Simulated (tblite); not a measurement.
Compound: 2-(ethylthio)butane, C₆H₁₄S.
SMILES with atom numbers: `[CH3:1][CH2:2][S:3][C@H:4]([CH3:5])[CH2:6][CH3:7]` (hydrogens: H8, H9, H10 on C1; H11, H12 on C2; H13 on C4; H14, H15, H16 on C5; H17, H18 on C6; H19, H20, H21 on C7)

Computed with GFN2-xTB (tblite), gas phase: Langevin dynamics at 600 K from the optimised GFN2-xTB geometry, time step 0.5 fs, friction 0.01 fs⁻¹, 2000 steps. The instantaneous temperature is 2·E(kin)/(3Nk) with all 3N coordinates.

| t (fs) | T (K) | E(pot) above start (eV) | C1–C2 (Å) | C2–S3 (Å) | S3–C4 (Å) | C4–C5 (Å) | C4–C6 (Å) | C1–H8 (Å) | C1–C2–S3–C4 (°) |
| --- | --- | --- | --- | --- | --- | --- | --- | --- | --- |
| 0 | 472 | 0.000 | 1.517 | 1.825 | 1.845 | 1.520 | 1.525 | 1.089 | -79 |
| 25 | 356 | 0.629 | 1.487 | 1.826 | 1.863 | 1.560 | 1.519 | 1.107 | -69 |
| 50 | 399 | 0.980 | 1.545 | 1.879 | 1.796 | 1.535 | 1.531 | 1.087 | -61 |
| 75 | 482 | 0.978 | 1.508 | 1.757 | 1.823 | 1.492 | 1.517 | 1.106 | -58 |
| 100 | 409 | 1.207 | 1.502 | 1.922 | 1.879 | 1.478 | 1.559 | 1.089 | -67 |
| 125 | 443 | 1.345 | 1.505 | 1.774 | 1.833 | 1.581 | 1.598 | 1.091 | -76 |
| 150 | 500 | 1.343 | 1.544 | 1.911 | 1.854 | 1.546 | 1.523 | 1.118 | -85 |
| 175 | 714 | 1.158 | 1.517 | 1.809 | 1.801 | 1.529 | 1.593 | 1.155 | -95 |
| 200 | 606 | 1.472 | 1.547 | 1.960 | 1.949 | 1.529 | 1.592 | 1.075 | -103 |
| 225 | 532 | 1.353 | 1.539 | 1.788 | 1.955 | 1.441 | 1.473 | 1.039 | -91 |
| 250 | 641 | 1.168 | 1.563 | 1.899 | 1.795 | 1.523 | 1.512 | 1.085 | -91 |
| 275 | 586 | 1.567 | 1.575 | 1.765 | 2.006 | 1.608 | 1.511 | 1.103 | -81 |
| 300 | 701 | 1.273 | 1.477 | 1.894 | 1.761 | 1.598 | 1.624 | 1.077 | -67 |
| 325 | 570 | 1.474 | 1.492 | 1.770 | 1.848 | 1.534 | 1.570 | 1.055 | -74 |
| 350 | 536 | 1.363 | 1.561 | 1.957 | 1.928 | 1.502 | 1.448 | 1.082 | -84 |
| 375 | 564 | 1.427 | 1.501 | 1.715 | 1.788 | 1.515 | 1.473 | 1.137 | -85 |
| 400 | 727 | 1.412 | 1.475 | 1.891 | 1.910 | 1.610 | 1.515 | 1.136 | -93 |
| 425 | 622 | 1.169 | 1.543 | 1.776 | 1.849 | 1.556 | 1.493 | 1.082 | -93 |
| 450 | 484 | 1.210 | 1.567 | 1.847 | 1.880 | 1.505 | 1.500 | 1.084 | -93 |
| 475 | 407 | 1.141 | 1.500 | 1.881 | 1.894 | 1.477 | 1.549 | 1.056 | -87 |
| 500 | 466 | 1.253 | 1.512 | 1.824 | 1.843 | 1.548 | 1.514 | 1.109 | -88 |
| 525 | 577 | 1.286 | 1.580 | 1.844 | 1.828 | 1.624 | 1.539 | 1.102 | -87 |
| 550 | 755 | 1.442 | 1.539 | 1.791 | 1.868 | 1.567 | 1.543 | 1.087 | -76 |
| 575 | 584 | 1.700 | 1.483 | 1.891 | 1.918 | 1.440 | 1.499 | 1.036 | -49 |
| 600 | 703 | 1.280 | 1.490 | 1.896 | 1.790 | 1.501 | 1.529 | 1.080 | -25 |
| 625 | 645 | 1.545 | 1.516 | 1.797 | 1.841 | 1.543 | 1.537 | 1.128 | -11 |
| 650 | 581 | 1.216 | 1.576 | 1.850 | 1.850 | 1.554 | 1.556 | 1.078 | 5 |
| 675 | 429 | 1.768 | 1.591 | 1.859 | 1.903 | 1.501 | 1.539 | 1.069 | 28 |
| 700 | 547 | 1.467 | 1.498 | 1.806 | 1.819 | 1.526 | 1.574 | 1.102 | 50 |
| 725 | 611 | 1.726 | 1.411 | 1.934 | 1.866 | 1.590 | 1.568 | 1.074 | 71 |
| 750 | 612 | 1.421 | 1.546 | 1.783 | 1.903 | 1.558 | 1.520 | 1.040 | 78 |
| 775 | 492 | 1.711 | 1.604 | 1.824 | 1.748 | 1.557 | 1.544 | 1.138 | 83 |
| 800 | 578 | 1.185 | 1.540 | 1.850 | 1.930 | 1.507 | 1.559 | 1.193 | 82 |
| 825 | 555 | 1.348 | 1.475 | 1.798 | 1.850 | 1.485 | 1.550 | 1.070 | 86 |
| 850 | 590 | 1.145 | 1.526 | 1.863 | 1.834 | 1.531 | 1.575 | 1.038 | 77 |
| 875 | 449 | 1.397 | 1.573 | 1.827 | 1.806 | 1.604 | 1.527 | 1.148 | 79 |
| 900 | 531 | 1.372 | 1.551 | 1.812 | 1.857 | 1.527 | 1.474 | 1.192 | 87 |
| 925 | 507 | 1.782 | 1.530 | 1.892 | 1.873 | 1.529 | 1.550 | 1.076 | 77 |
| 950 | 526 | 1.303 | 1.507 | 1.813 | 1.840 | 1.568 | 1.564 | 1.011 | 69 |
| 975 | 540 | 1.490 | 1.531 | 1.824 | 1.770 | 1.521 | 1.535 | 1.108 | 62 |
| 1000 | 729 | 1.406 | 1.614 | 1.818 | 1.838 | 1.514 | 1.614 | 1.177 | 73 |

**Question.** From 500 fs on, how do temperature and potential energy compare with equipartition?

**Answer.** The mean temperature of these 21 frames is 572 K against the target 600 K, and the mean potential energy 1.44 eV against 57 × kT/2 = 1.47 eV for 57 classical harmonic modes. For 21 atoms in a canonical ensemble the temperature itself scatters by T·√(2/(3N)) = 107 K; here its standard deviation is 84 K. The whole run lasts only 10 friction times of 100 fs, so these averages carry a wide statistical error.

**Question.** What are the kinetic and total energies of the listed frame with the highest potential energy?

**Answer.** The one at 925 fs, 1.782 eV above the start. Its kinetic energy is 3NkT/2 = 1.375 eV at 507 K, so the sum is 3.16 eV; over the listed frames the sum runs from 1.28 to 3.49 eV, since the thermostat adds and removes energy.

**Question.** How much do the listed bonds fluctuate from 500 fs on?

**Answer.** 
```
 bond  at the start (Å)  mean (Å)  standard deviation (Å)
C1–C2             1.517     1.533                   0.047
C2–S3             1.825     1.838                   0.039
S3–C4             1.845     1.847                   0.045
C4–C5             1.520     1.538                   0.041
C4–C6             1.525     1.543                   0.029
C1–H8             1.089     1.098                   0.049
```

The motion is classical and holds no zero-point motion.

What follows is the cost of the whole dynamics run. Time: 29 s of wall time; peak memory 0.18 GiB. Hardware: an Intel Xeon Platinum 8259CL at 2.50 GHz with one thread, no GPU, shared host.
